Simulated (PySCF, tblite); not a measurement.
Species: C₆H₉P.
InChI=1S/C6H9P/c1-6-3-4-7(2)5-6/h3-5H,1-2H3

Computed, not measured: PBE0/pcSseg-1 in PySCF (dipole) on a GFN2-xTB geometry, gas phase.

Take the most abundant isotopes and a rigid rotor. 

(1) Give the principal moments of inertia and the rotational constants in cm⁻¹.

(2) Classify the top.

(3) Is it planar, by Δ = Ic − Ia − Ib?

(4) Give the other two planar moments, Paa and Pbb, and the rms extents of the mass along the axes.

(5) Give the coordinates in the principal-axis frame, origin at the centre of mass.

(6) Which types of transition are allowed, and where do some lines up to J = 3 fall?

(7) Estimate the classical rotational partition function at 10 K, 50 K and 100 K.

## Answers

(1) Ia = 110.93, Ib = 311.11, Ic = 362.29 u·Å²; 505379 MHz·u·Å²/I gives 4556, 1624 and 1395 MHz, that is A = 0.15196, B = 0.05419, C = 0.04653 cm⁻¹.

(2) An asymmetric top; Ray's κ = -0.855.

(3) Not planar: Δ = Ic − Ia − Ib = -59.75 u·Å². For a rigid frame Δ = −2 Σ m c², so Σ m c² = 29.88 u·Å² lies off the ab plane: 7.27 from hydrogen and 22.60 from heavier atoms. The atom farthest from that plane is 1.82 Å away.

(4) Paa = Σ m a² = (Ib + Ic − Ia)/2 = 281.23 and Pbb = Σ m b² = (Ia + Ic − Ib)/2 = 81.06 u·Å². With the mass M = 112.04 u, the rms extents √(P/M) along a, b and c are 1.58, 0.85, 0.52 Å.

(5) The sense of each axis is arbitrary; atoms in the order of the calculation.
```tsv
atom	mass (u)	a (Å)	b (Å)	c (Å)
C1	12.000	-2.777	-0.542	-0.214
C2	12.000	-1.350	-0.153	-0.019
C3	12.000	-0.920	1.219	-0.198
C4	12.000	0.398	1.415	-0.027
P5	30.974	1.202	-0.088	0.571
C6	12.000	2.176	-0.586	-0.932
C7	12.000	-0.338	-0.986	0.295
H8	1.008	-3.415	0.017	0.470
H9	1.008	-2.919	-1.606	-0.037
H10	1.008	-3.095	-0.309	-1.230
H11	1.008	-1.624	1.990	-0.473
H12	1.008	0.901	2.364	-0.100
H13	1.008	3.035	0.074	-1.025
H14	1.008	1.558	-0.523	-1.824
H15	1.008	2.525	-1.607	-0.793
H16	1.008	-0.444	-2.040	0.490
```

(6) The dipole components are |μa| = 0.48 D, |μb| = 0.13 D, |μc| = 1.21 D. The squared components, which scale the intensities, stand as 0.16 : 0.01 : 1.00 (a : b : c). Some lines, for components of 0.1 D or more:

| type | branch | J(Ka,Kc) | MHz | lower level (cm⁻¹) |
| --- | --- | --- | --- | --- |
| b | R | 2(0,2) ← 1(1,1) | 3095 | 0.198 |
| b | Q | 1(1,0) ← 1(0,1) | 3161 | 0.101 |
| a | R | 2(0,2) ← 1(0,1) | 6026 | 0.101 |
| a | R | 2(1,1) ← 1(1,0) | 6268 | 0.206 |
| b | R | 3(0,3) ← 2(1,2) | 6292 | 0.392 |
| c | Q | 3(2,2) ← 3(1,2) | 8458 | 0.729 |
| a | R | 3(1,3) ← 2(1,2) | 8706 | 0.392 |
| b | Q | 3(2,2) ← 3(1,3) | 9834 | 0.683 |
| b | R | 2(2,1) ← 1(1,0) | 15062 | 0.206 |
| c | R | 2(2,1) ← 1(1,1) | 15291 | 0.198 |
| b | R | 2(2,0) ← 1(1,1) | 15304 | 0.198 |
| b | R | 3(2,2) ← 2(1,1) | 17852 | 0.415 |
| c | R | 3(2,1) ← 2(1,1) | 17916 | 0.415 |
| c | R | 3(2,2) ← 2(1,2) | 18540 | 0.392 |
| c | R | 3(3,1) ← 2(2,1) | 24296 | 0.709 |
| b | R | 3(3,0) ← 2(2,1) | 24296 | 0.709 |

(7) Point group C1, symmetry number σ = 1; q = (√π/σ)·√((kT/h)³/(ABC)), k/h = 20836.6 MHz/K: 1660 at 10 K, 18600 at 50 K, 52500 at 100 K.

Its GFN2-xTB frequencies are all real (lowest 94 cm⁻¹). These are rigid-rotor constants of the computed structure; measured ground-state constants (B0) also hold zero-point vibration. A rigid rotor knows nothing of internal rotation, which can split or shift real lines.

Wall-clock, with 16 atoms in the input: PBE0/pcSseg-1 NMR shielding in PySCF, 24 s, on one thread of Arm Neoverse V2. The hosts were shared with other jobs, which can slow a run.
